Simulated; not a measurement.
Results of a calculation; reference values are marked as such.
Species: Ts. Configuration: [Rn] 5f14 6d10 7s2 7p5 (a chosen configuration; the ground configuration is not known). Level of theory: scalar-relativistic Kohn-Sham, PBEsol, spin-unpolarised, spherical densities, finite nucleus; Fermi nuclear charge, rms radius 6.13 fm (estimated from 0.836 A^(1/3) + 0.57 fm); hard spherical wall at 5 bohr (a radial shooting solver on a logarithmic mesh with Libxc functionals).

Unscreened Slater integrals over Kohn-Sham orbitals (hartree). Empty in this configuration: 7d.

| integral | value |
|---|---|
| F0(7p,7p) | 0.35153 |
| F2(7p,7p) | 0.19983 |
| F0(7p,7s) | 0.39403 |
| G1(7p,7s) | 0.19947 |
| F0(7p,6d) | 0.41876 |
| F2(7p,6d) | 0.14930 |
| G1(7p,6d) | 0.060779 |
| G3(7p,6d) | 0.050607 |
| F0(7p,6p) | 0.43228 |
| F2(7p,6p) | 0.11140 |
| G0(7p,6p) | 0.016635 |
| G2(7p,6p) | 0.023442 |
| F0(7p,7d) | 0.31409 |
| F2(7p,7d) | 0.16903 |
| G1(7p,7d) | 0.17227 |
| G3(7p,7d) | 0.11717 |
| F0(7s,7s) | 0.47866 |
| F0(7s,6d) | 0.54059 |
| G2(7s,6d) | 0.17777 |
| F0(7s,6p) | 0.57363 |
| G1(7s,6p) | 0.073791 |
| F0(7s,7d) | 0.33655 |
| G2(7s,7d) | 0.051305 |
| F0(6d,6d) | 0.66523 |
| F2(6d,6d) | 0.35814 |
| F4(6d,6d) | 0.24322 |
| F0(6d,6p) | 0.74534 |
| F2(6d,6p) | 0.37844 |
| G1(6d,6p) | 0.43331 |
| G3(6d,6p) | 0.27552 |
| F0(6d,7d) | 0.35284 |
| F2(6d,7d) | 0.098298 |
| F4(6d,7d) | 0.046028 |
| G0(6d,7d) | 0.020715 |
| G2(6d,7d) | 0.028111 |
| G4(6d,7d) | 0.023970 |
| F0(6p,6p) | 0.87656 |
| F2(6p,6p) | 0.48130 |
| F0(6p,7d) | 0.36352 |
| F2(6p,7d) | 0.077319 |
| G1(6p,7d) | 0.039654 |
| G3(6p,7d) | 0.028362 |
| F0(7d,7d) | 0.29301 |
| F2(7d,7d) | 0.17514 |
| F4(7d,7d) | 0.12645 |

Derived for the open shells (J is the average intra-shell exchange parameter used in DFT+U). 7p: J = F2/5 = 0.03997 hartree.

Cost: the calculation behind this needed 0.2 s on one thread (processor not recorded).
